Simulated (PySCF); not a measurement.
Someone meant to run MP2/STO-3G (PySCF) on C3H4N2, charge +1, doublet (typed; the unrestricted solution is spin-contaminated), at a GFN2-xTB geometry (a state made from the parent by changing its charge; the spin is typed, not shown lowest).

PySCF was given this input:
```python
from pyscf import gto, scf, mp

mol = gto.M(
    atom='''
C 
C  1 1.420608
N  2 1.343700 1 105.928595
C  3 1.360657 2 107.709384 1 5.188651
N  4 1.314727 3 109.148601 2 -6.205143
H  1 1.076228 5 123.715644 4 -174.489190
H  2 1.076262 3 124.425647 4 175.821659
H  3 1.015738 2 125.894674 7 -11.005535
H  4 1.076650 5 125.212636 1 -175.133053
''',
    basis='sto-3g',
    charge=1,
    verbose=5,
)

mf = scf.UHF(mol)
mf.kernel()

pt = mp.MP2(mf)
pt.kernel()
print('E(MP2) = %.10f' % pt.e_tot)
```

Output, abridged:

```
Traceback (most recent call last):
  File "input.py", line 3, in <module>
  File "site-packages/pyscf/gto/mole.py", line 119, in M
  File "site-packages/pyscf/gto/mole.py", line 2604, in build
  File "site-packages/pyscf/gto/mole.py", line 2392, in nelec
RuntimeError: Electron number 35 and spin 0 are not consistent
Note mol.spin = 2S = Nalpha - Nbeta, not 2S+1
```

**Question.** Why isn't this the intended calculation, and what should change?

**Answer.** spin was left out for an open shell. The program stops before any SCF cycle: `RuntimeError: Electron number 35 and spin 0 are not consistent`. Mend: spin=1.
```diff
     charge=1,
+    spin=1,
 )
```
The mended run converges to -222.01182 Eh.
